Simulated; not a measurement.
Q: Name a neutral molecule of C, Cl, Sc and H with HOMO energy (PBE/def2-TZVPP) between -6.60 and -6.30 eV and HOMO–LUMO gap (PBE0/def2-TZVPP) between 5.05 and 5.35 eV (PBE0-D4/def2-TZVP geometry).

A: `[CH3][Sc]([Cl])[Cl]` (-6.45 eV, 5.09 eV). Other molecules can fit too; these were computed, each in one conformer that needn't be the lowest.

Wall times of runs on this molecule (7 atoms): PBE0-D4/def2-TZVPP single point, 2.8 s; PBE0-D4/def2-TZVP vibrational analysis, 83 s. They ran on 4 threads of Arm Neoverse V2. The hosts were shared, and the program was a development build.
